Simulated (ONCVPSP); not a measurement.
# What the settings do to the ONCV potential of uranium

Base potential:

U (Z = 92), optimised norm-conserving Vanderbilt (ONCV), made with ONCVPSP 4.0.1 (PBE, scalar-relativistic). Core [Xe] 4f14 5d10, reference 5f3 6s2 6p6 6d1 7s1.5 7p0.5. Waves: 6s+7s: rc 2.35 bohr, ncon 4, nbas 8, qcut 4 1/bohr, 2 projectors; 6p+7p: rc 2.75 bohr, ncon 5, nbas 9, qcut 6.3 1/bohr, 2 projectors; 6d: rc 3.60 bohr, ncon 4, nbas 8, qcut 3.8 1/bohr, 2 projectors, debl 2.1 Ha; 5f: rc 1.40 bohr, ncon 4, nbas 8, qcut 8.5 1/bohr, 1 projector. Local part: polynomial inside 0.90 bohr (lpopt 1, dvloc0 0 Ha). Core correction: none.

All-electron outer shells of the reference configuration (PBE, scalar-relativistic, ld1.x):

```
shell  level (eV)  outermost node (bohr)  outermost maximum (bohr)
   5p     -207.92                   0.41                      0.71
   5d      -99.69                   0.43                      0.80
   6s      -48.58                   0.78                      1.35
   6p      -23.96                   0.89                      1.61
   7s       -4.68                   1.75                      3.46
   5f       -4.05                   0.44                      1.05
   6d       -2.88                   1.07                      2.38
   7p       -1.49                   2.21                      4.91
```

Cutoffs, loose and tight: the cutoffs (Ha) at which the residual kinetic energy of the hardest occupied pseudo-wave falls to 1 and 0.1 mHa per electron. They do not see the model core or the augmentation charge, which bear on the density cutoff. Test errors are all-electron minus pseudo excitation energies from the reference, over the configurations 5f3 6s2 6p6 6d1 7s2 7p0; 5f3 6s2 6p6 6d1 7s1 7p0; 5f3 6s2 6p6 6d1 7s0 7p0; 5f4 6s2 6p6 6d0 7s1 7p0. A dash means not determined; rows that change the core or the reference have their own tests.

A true bound ghost makes a file unfit for plane-wave use even where its test errors are small: the radial tests pick states by their node count and pass the ghost by.

| change | outcome | cutoff, loose | cutoff, tight | bound ghosts | GHOST(+) flags above zero | largest test error (meV) |
| --- | --- | --- | --- | --- | --- | --- |
| base | generated | 81 Ha | 136 Ha | s, p | d | -50 |
| local potential polynomial inside 0.90 bohr (lpopt 1, dvloc0 -1.5 Ha) | generated | 81 Ha | 136 Ha | s, p | s, d | -50 |
| local potential polynomial inside 0.90 bohr (lpopt 1, dvloc0 -0.5 Ha) | generated | 81 Ha | 136 Ha | s, p | d | -50 |
| local potential polynomial inside 0.90 bohr (lpopt 1, dvloc0 2 Ha) | generated | 81 Ha | 136 Ha | s, p | d, f | -51 |
| local potential polynomial inside 0.90 bohr (lpopt 1, dvloc0 3 Ha) | generated | 81 Ha | 136 Ha | s, p | d, f | -51 |
| local potential polynomial inside 0.90 bohr (lpopt 1, dvloc0 5.5 Ha) | generated | 81 Ha | 136 Ha | s, p | d, f | -52 |
| local potential polynomial inside 0.90 bohr (lpopt 1, dvloc0 7.5 Ha) | generated | 81 Ha | 136 Ha | s, p | d, f | -53 |
| local potential polynomial inside 0.90 bohr (lpopt 1, dvloc0 8.5 Ha) | generated | 81 Ha | 136 Ha | s, p | d, f | -54 |

Reading the sweep of the dvloc0 (base included, trends over the rows without a ghost): Bound ghosts are found at -1.5, -0.5, 0, 2, 3, 5.5, 7.5, 8.5 Ha. Every judged row has one, so this setting neither creates nor removes them.

Time and hardware: 8 timed runs behind this took 4.9 to 5.1 s of wall time each (median 5 s), on one thread (processor not recorded).
